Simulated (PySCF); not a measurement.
# The 14-electron isoelectronic series, spin-free X2C

All values are computed (PySCF 2.14, energy differences of UHF-based or UKS calculations, no spin-orbit coupling). Each ion has its own even-tempered basis scaled to its charge (21s14p5d4f4g for the first); frozen: 1s2. Ionisation energies in eV.

```
  ion      configuration      UHF      LDA      PBE     PBE0   r2SCAN  MP2 (outer shells)  NIST (with spin-orbit, Breit and QED)
Sb³⁷⁺  [Ne] 3s2 3p2 (3P)   2534.9   2536.2   2536.7   2536.6   2537.0              2535.5                           2567 ± 4 (t)
La⁴³⁺  [Ne] 3s2 3p2 (3P)   3356.7   3357.9   3358.6   3358.5   3359.0              3357.3                           3416 ± 4 (t)
 W⁶⁰⁺  [Ne] 3s2 3p2 (3P)   6356.5   6357.3   6358.6   6358.4   6359.2              6357.2                           6596 ± 7 (s)
Bi⁶⁹⁺  [Ne] 3s2 3p2 (3P)   8371.0   8371.5   8373.1   8372.9   8374.0              8371.8                          8780 ± 50 (t)
At⁷¹⁺  [Ne] 3s2 3p2 (3P)   8861.3   8861.7   8863.4   8863.2   8864.3              8862.2                          9330 ± 60 (t)
Fr⁷³⁺  [Ne] 3s2 3p2 (3P)   9367.6   9367.8   9369.7   9369.5   9370.6              9368.4                          9890 ± 90 (t)
Bh⁹³⁺  [Ne] 3s2 3p2 (3P)  15373.3  15372.3  15375.2  15375.1  15376.9             15374.3                        17000 ± 400 (t)
```

Each ion has its own basis, which adds noise of up to about 0.1 % along the series.

NIST values marked (s) are semi-empirical, (t) theoretical. Open shells are high-spin determinants of the terms that Hund's rules give.

Spin-orbit coupling of the open shells is absent from the calculated values and included in NIST's; it grows fast with Z.
